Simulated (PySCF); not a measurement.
Isomers of C4H14N2Si, from PySCF 2.14.0, PBE0-D3(BJ)/def2-SVP geometry optimisation, gas phase. One conformer each, no zero-point energy, no frequencies.

Question: Which is lowest in electronic energy at this level?
A. `[CH3:1][C:2]([CH3:3])([CH3:4])[NH:5][SiH2:6][NH2:7]` with C2–N5–Si6–N7 -173°, N5–Si6–N7–H 66° and -150°: A = 3760, B = 1134, C = 1094 MHz, dipole 0.88 D
B. `[CH3:1][N:2]([CH3:3])[SiH2:4][N:5]([CH3:6])[CH3:7]` with C1–N2–Si4–N5 -51°, N2–Si4–N5–C6 141°: A = 3671, B = 1250, C = 1181 MHz, dipole 0.85 D
C. SiMe2(NHMe)2 (`CN[Si](C)(C)NC`): A = 1904, B = 1889, C = 1420 MHz, dipole 0.01 D

Answer: C. That is SiMe2(NHMe)2, `C[Si](NC)(C)NC`, 8.7 kcal/mol below the next.

| SMILES | mapped SMILES | E (Eh) | relative (kcal/mol) | relative (kJ/mol) | dipole (D) |
| --- | --- | --- | --- | --- | --- |
| CN[Si](C)(C)NC | – | -559.19694 | 0.0 | 0.0 | 0.01 |
| CC(C)(C)N[SiH2]N | [CH3:1][C:2]([CH3:3])([CH3:4])[NH:5][SiH2:6][NH2:7] | -559.18310 | 8.7 | 36.3 | 0.88 |
| CN(C)[SiH2]N(C)C | [CH3:1][N:2]([CH3:3])[SiH2:4][N:5]([CH3:6])[CH3:7] | -559.15046 | 29.2 | 122.0 | 0.85 |

Time and hardware: 3 timed runs behind this (PBE0-D3(BJ)/def2-SVP geometry optimisation; inputs of 21 atoms) took 51 s to 2.7 min of wall time each, on 1 to 2 threads of AMD EPYC 9R45 or Arm Neoverse V1 (where recorded). Some hosts were shared with other jobs, which can slow a run.
